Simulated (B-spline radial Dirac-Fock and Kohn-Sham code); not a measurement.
Binding energies of Md³⁺

System: mendelevium as Md³⁺, configuration 1s2 2s2 2p6 3s2 3p6 3d10 4s2 4p6 4d10 4f14 5s2 5p6 5d10 5f10 6s2 6p6 6d2 (not the ground configuration); nuclear rms radius 5.8921 fm (A = 258).

Input file task.json (cfg lists n, l and occupation; rrms is the nuclear radius in fm):

```json
{"items": [{
  "Z": 101,
  "q": 3,
  "cfg": [[1, 0, 2], [2, 0, 2], [2, 1, 6], [3, 0, 2], [3, 1, 6], [3, 2, 10], [4, 0, 2], [4, 1, 6], [4, 2, 10], [4, 3, 14], [5, 0, 2], [5, 1, 6], [5, 2, 10], [5, 3, 10], [6, 0, 2], [6, 1, 6], [6, 2, 2]],
  "A": 258,
  "rrms": 5.8921,
  "do": ["binding"]
}]}
```

Launch: `python xray_run.py task.json out`

Method: Dirac-Fock (average of configuration) total-energy differences with a finite nucleus, the Breit interaction including its frequency dependence, and self-energy and vacuum-polarisation corrections. Computed with a radial B-spline solver. The model has no electron correlation. Energies are counted from the vacuum level.

All terms are in eV, carry their sign (relaxation lowers the binding energy) and add up to the binding energy; ⟨r⟩ is the mean radius of the orbital in the initial state.

```csv
subshell,−ε (Koopmans),relaxation,Gaunt,retardation,self-energy,vacuum polarisation,binding energy,⟨r⟩ (bohr)
K (1s),146715.8,-115.09,-741.24,72.29,-505.11,146.17,145572.8,0.012
L1 (2s),28669.2,-69.05,-95.18,7.71,-88.47,25.16,28449.3,0.049
L2 (2p1/2),27718.9,-75.70,-158.89,13.74,-12.40,4.20,27489.9,0.039
L3 (2p3/2),21555.0,-67.39,-94.95,23.92,-8.26,-0.70,21407.7,0.050
M1 (3s),7572.8,-40.01,-19.73,1.69,-20.79,5.99,7499.9,0.127
M2 (3p1/2),7136.8,-41.91,-32.45,2.21,-3.50,1.12,7062.3,0.119
M3 (3p3/2),5669.6,-37.32,-18.83,5.00,-2.30,-0.22,5616.0,0.139
M4 (3d3/2),4998.2,-41.45,-14.33,1.46,1.18,-0.25,4944.8,0.120
M5 (3d5/2),4720.5,-40.02,-10.15,1.60,0.51,-0.23,4672.2,0.126
N1 (4s),2111.5,-19.81,-4.81,0.42,-5.74,1.67,2083.3,0.274
N2 (4p1/2),1907.7,-20.11,-7.99,0.51,-0.86,0.30,1879.5,0.271
N3 (4p3/2),1503.0,-17.69,-4.15,1.25,-0.55,-0.08,1481.8,0.309
N4 (4d3/2),1183.2,-18.19,-2.54,0.21,0.36,-0.08,1163.0,0.303
N5 (4d5/2),1111.4,-17.52,-1.51,0.26,0.19,-0.07,1092.8,0.314
N6 (4f5/2),690.0,-18.88,-0.13,-0.11,0.34,-0.06,671.2,0.296
N7 (4f7/2),670.2,-18.48,0.35,-0.10,0.27,-0.06,652.2,0.302
O1 (5s),538.5,-8.62,-1.14,0.09,-1.54,0.45,527.7,0.560
O2 (5p1/2),451.6,-8.32,-1.87,0.10,-0.20,0.07,441.4,0.576
O3 (5p3/2),346.4,-6.93,-0.85,0.29,-0.11,-0.03,338.8,0.654
O4 (5d3/2),216.7,-6.15,-0.35,0.02,0.10,-0.02,210.3,0.712
O5 (5d5/2),200.6,-5.77,-0.13,0.03,0.06,-0.02,194.8,0.739
"O6,7 (5f)",55.17,-3.71,0.18,-0.04,0.06,-0.01,51.65,0.984
P1 (6s),112.8,-1.96,-0.22,0.01,-0.34,0.10,110.4,1.212
P2 (6p1/2),83.08,-1.69,-0.32,0.01,-0.04,0.01,81.06,1.317
P3 (6p3/2),63.18,-1.10,-0.12,0.05,-0.01,-0.01,62.00,1.540
"P4,5 (6d)",31.24,-0.37,0.00,0.00,0.01,0.00,30.88,2.182
```

For the deepest level, K (1s), the Breit terms make up -0.460 % of the binding energy, QED -0.247 % and orbital relaxation -0.079 %.

Spin-orbit splittings: 2p 6082.2 eV, 3p 1446.3 eV, 3d 272.7 eV, 4p 397.7 eV, 4d 70.23 eV, 4f 19.01 eV, 5p 102.6 eV, 5d 15.49 eV.
